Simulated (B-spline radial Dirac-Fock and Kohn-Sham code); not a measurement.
# Form factor and incoherent scattering function of Lr³⁴⁺

System: the Lr³⁴⁺ ion in the configuration [Xe] 4f14 5d1.

The computed values come from a radial B-spline solver: Dirac-Fock orbitals of the configuration average with a finite nucleus. f₀ is the Fourier transform of the spherical electron density, S the Waller-Hartree incoherent function, and s = sin θ/λ. The electron scattering factor follows from the Mott-Bethe formula f_e = 0.023934 Å⁻¹·(Z − f₀)/s².

| s (Å⁻¹) | f₀ | S | f_e (Å) |
| --- | --- | --- | --- |
| 0 | 69.000 | 0.000 | – |
| 0.05 | 68.882 | 0.100 | 326.629 |
| 0.1 | 68.531 | 0.396 | 82.497 |
| 0.15 | 67.954 | 0.876 | 37.279 |
| 0.2 | 67.162 | 1.521 | 21.444 |
| 0.25 | 66.169 | 2.310 | 14.104 |
| 0.3 | 64.993 | 3.216 | 10.107 |
| 0.35 | 63.655 | 4.213 | 7.687 |
| 0.4 | 62.177 | 5.276 | 6.107 |
| 0.45 | 60.584 | 6.385 | 5.013 |
| 0.5 | 58.898 | 7.521 | 4.222 |
| 0.6 | 55.343 | 9.823 | 3.168 |
| 0.7 | 51.687 | 12.113 | 2.506 |
| 0.8 | 48.074 | 14.359 | 2.054 |
| 0.9 | 44.610 | 16.541 | 1.725 |
| 1 | 41.365 | 18.639 | 1.475 |
| 1.1 | 38.371 | 20.627 | 1.278 |
| 1.2 | 35.639 | 22.489 | 1.120 |
| 1.4 | 30.909 | 25.821 | 0.880 |
| 1.6 | 27.020 | 28.721 | 0.710 |
| 1.8 | 23.810 | 31.339 | 0.585 |
| 2 | 21.170 | 33.777 | 0.490 |
| 2.5 | 16.581 | 39.322 | 0.331 |
| 3 | 13.961 | 44.141 | 0.237 |
| 3.5 | 12.210 | 48.078 | 0.177 |
| 4 | 10.697 | 51.126 | 0.138 |
| 5 | 8.022 | 55.385 | 0.091 |
| 6 | 6.212 | 58.318 | 0.064 |

f₀ starts at the number of electrons, 69, and has fallen to half at s ≈ 1.25 Å⁻¹. The sum of ⟨r²⟩ over the electrons is 6.398 bohr². For an ion f_e diverges as s goes to zero, because of the net charge.
